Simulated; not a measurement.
Program: an electronic-structure code. Geometries: PBE0-D4/def2-TZVP. ΔE: electronic, gas phase. CCSD(T)/CBS is the MP2 limit (def2-TZVPP, def2-QZVPP) plus CCSD(T) − MP2 in def2-TZVPP, frozen cores. DFT in def2-TZVPP. For Ge, Se outer-core shells are correlated without core-valence functions, which leaves a few kJ/mol of doubt a bond. Scalar relativity is left out up to krypton. One conformer a species, not always the lowest.

`N[SiH2]C(=O)[SeH]` + `C[O][GeH2][CH3]` → `C[O][GeH]([CH3])[SeH]` + `N[SiH2]C=O`  (formal exchange of groups at the Se–C bond)

`N[SiH2]C(=O)[SeH]`:

Cartesian coordinates in Å:
```
N 0.443 -0.728 1.754
Si -0.171 -0.551 0.176
C 0.226 1.143 -0.661
O 0.848 2.028 -0.156
Se -0.480 1.364 -2.491
H 0.027 -0.218 2.517
H 1.432 -0.849 1.900
H -1.652 -0.641 0.196
H 0.422 -1.577 -0.717
H -1.096 0.028 -2.517
```

`C[O][GeH2][CH3]`:

Cartesian coordinates in Å:
```
C 1.138 -0.983 1.551
O 0.389 0.050 0.966
Ge -0.206 -0.175 -0.700
C -1.181 1.448 -1.107
H 1.415 -0.675 2.563
H 2.062 -1.193 0.996
H 0.567 -1.919 1.626
H 1.015 -0.398 -1.621
H -1.096 -1.440 -0.725
H -0.514 2.307 -1.031
H -1.590 1.406 -2.118
H -2.000 1.573 -0.399
```

`C[O][GeH]([CH3])[SeH]`:

Cartesian coordinates in Å:
```
C -0.925 -1.148 -1.328
O -0.990 -1.206 0.075
Ge 0.185 -0.290 1.047
C -0.051 1.619 0.761
Se 2.391 -0.915 0.472
H 0.056 -1.463 -1.706
H -1.680 -1.829 -1.729
H -1.139 -0.142 -1.713
H -0.081 -0.773 2.477
H 0.165 1.876 -0.276
H -1.082 1.896 0.988
H 0.624 2.177 1.410
H 2.529 0.196 -0.478
```

`N[SiH2]C=O`:

Z-matrix (Å, degrees):
```
Si
C 1 1.923
N 1 1.699 2 103.2
H 1 1.490 2 108.8 3 -121.7
H 1 1.493 2 107.7 3 123.3
O 2 1.208 1 120.6 3 -4.9
H 2 1.116 1 120.3 3 175.5
H 3 1.003 1 125.7 2 168.2
H 3 1.008 1 117.5 2 9.8
```

Problem. Is it downhill or uphill in electronic energy at CCSD(T)/CBS, and by how much? (Estimate.)

Solution. The calculation gave: Downhill: ΔE = -12.7 kcal/mol.

Problem. What do these levels give: PBE-D4, PBE0-D4, ωB97M-V, PBE, r2SCAN, CCSD/CBS(def2)? (An estimate is asked.)

Solution. Computed: PBE-D4 -8.5, PBE0-D4 -11.5, ωB97M-V -13.1, PBE -8.0, r2SCAN -8.8, CCSD/CBS(def2) -13.9 kcal/mol.

Largest T1 diagnostic among the species: 0.014.

From PBE to PBE0 (25 % exact exchange), in def2-TZVPP and without D4, ΔE moves by −3.0 kcal/mol. In def2-TZVPP, CCSD(T) changes the Hartree–Fock value by +3.9 kcal/mol (the triples alone add +1.3 kcal/mol) and MP2 changes it by +3.9 kcal/mol.

Wall times of runs on species here (9 to 13 atoms): PBE-D4/def2-TZVPP single point (4 runs), 1.6 to 12 s each on 2 to 4 threads, plus one NVIDIA H100 GPU for one of the runs; B97M-V/def2-TZVPP single point (2 runs), 4.4 to 10 s each on 2 to 4 threads; PBE0-D4/def2-TZVP relaxation (4 runs), 12 to 65 s each on 2 to 4 threads, plus one NVIDIA H100 GPU for one of the runs; PBE0-D4/def2-TZVP vibrational analysis (2 runs), 90 s to 1.9 min each on 2 to 4 threads. They ran on various AMD EPYC, Arm Neoverse and Intel Xeon processors. The hosts and some GPUs were shared, so the times are rough. The program was a development build.
